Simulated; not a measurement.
Cost and result for the atomization energy of CH₆AlClOSi, SMILES `[CH3][Al]([Cl])[O][SiH3]` (11 atoms, 10 bonds).

Z-matrix (Å, degrees):
```
C
Al 1 1.929
H 1 1.094 2 110.7
H 1 1.092 2 111.8 3 121.0
H 1 1.094 2 110.6 3 -118.1
Cl 2 2.098 1 120.7 3 58.0
O 2 1.678 1 122.4 3 -122.1
Si 7 1.628 2 159.6 1 -178.8
H 8 1.487 7 109.4 2 143.5
H 8 1.487 7 109.8 2 -97.1
H 8 1.487 7 110.9 2 23.4
```

Total charge 0; spin multiplicity 1. The geometry is a stationary point of PBE0-D4/def2-TZVP. It is one conformer, not always the lowest. Program: an electronic-structure code. All runs use 4 threads of a server CPU on a shared host. Times are those of one run each, without the atoms' runs, and a repeat can differ threefold. Electronic energies, without spin–orbit coupling; frozen cores. CCSD(T)/CBS adds CCSD(T) − MP2 in def2-TZVPP to the MP2 limit, and its time is that of the two runs behind it. T1 = 0.010. HSE06 is the plane-wave form, built on full-range PBE exchange.

CCSD(T)/CBS is a level of theory with its own doubt, some kJ/mol a heavy atom from the limit and from the frozen cores, so smaller differences don't rank the functionals.

| level | functions | wall time |
| --- | --- | --- |
| LDA (SPW92)/def2-TZVPP | 272 | 2 s |
| revPBE-D4/def2-TZVPP | 272 | 2.7 s |
| PBE-D4/def2-TZVPP (with forces) | 272 | 3.4 s |
| BHLYP-D4/def2-TZVPP | 272 | 4 s |
| PBE0-D4/def2-TZVPP | 272 | 4.2 s |
| CCSD(T)/def2-SVP | 112 | 4.2 s |
| HSE06-D4/def2-TZVPP | 272 | 4.8 s |
| r2SCAN-D4/def2-TZVPP (with forces) | 272 | 5.5 s |
| CAM-B3LYP-D4/def2-TZVPP | 272 | 5.5 s |
| ωB97X-V/def2-TZVPP | 272 | 9 s |
| MP2/def2-QZVPP | 504 | 23 s |
| CCSD(T)/def2-TZVPP | 272 | 110 s |
| CCSD(T)/CBS(def2) | – | 2.2 min |

Task: What atomization energy does each give, and how far from CCSD(T)/CBS? (Estimate.)

Result: the program gave:
| level | atomization (kJ/mol) | difference from CCSD(T)/CBS | per bond |
| --- | --- | --- | --- |
| LDA (SPW92)/def2-TZVPP | 4373.4 | 419.9 | 42.0 |
| revPBE-D4/def2-TZVPP | 3847.0 | -106.5 | -10.6 |
| PBE-D4/def2-TZVPP (with forces) | 3928.7 | -24.8 | -2.5 |
| BHLYP-D4/def2-TZVPP | 3855.1 | -98.4 | -9.8 |
| PBE0-D4/def2-TZVPP | 3896.9 | -56.6 | -5.7 |
| CCSD(T)/def2-SVP | 3700.3 | -253.2 | -25.3 |
| HSE06-D4/def2-TZVPP | 3898.8 | -54.7 | -5.5 |
| r2SCAN-D4/def2-TZVPP (with forces) | 3951.3 | -2.2 | -0.2 |
| CAM-B3LYP-D4/def2-TZVPP | 3946.8 | -6.7 | -0.7 |
| ωB97X-V/def2-TZVPP | 3953.1 | -0.4 | 0.0 |
| MP2/def2-QZVPP | 3971.9 | 18.4 | 1.8 |
| CCSD(T)/def2-TZVPP | 3849.7 | -103.8 | -10.4 |
| CCSD(T)/CBS(def2) | 3953.5 | 0.0 | 0.0 |

Leaving LDA and LC-ωPBE aside and taking each functional with its dispersion term where it has one, the values, not all of them listed here, spread over 116.1 kJ/mol, from revPBE-D4 to B97M-V. LDA lies +467.8 kJ/mol from PBE without D4, its usual overbinding. In def2-TZVPP, CCSD(T) changes the Hartree–Fock value by +833.5 kJ/mol (the triples alone add +44.5 kJ/mol) and MP2 changes it by +893.2 kJ/mol; breaking electron pairs costs correlation energy, which Hartree–Fock lacks. From r2SCAN to r2SCAN0 (25 % exact exchange), in def2-TZVPP and without D4, the atomization energy moves by −47.6 kJ/mol: exact exchange takes away binding that semilocal exchange gives to molecules.
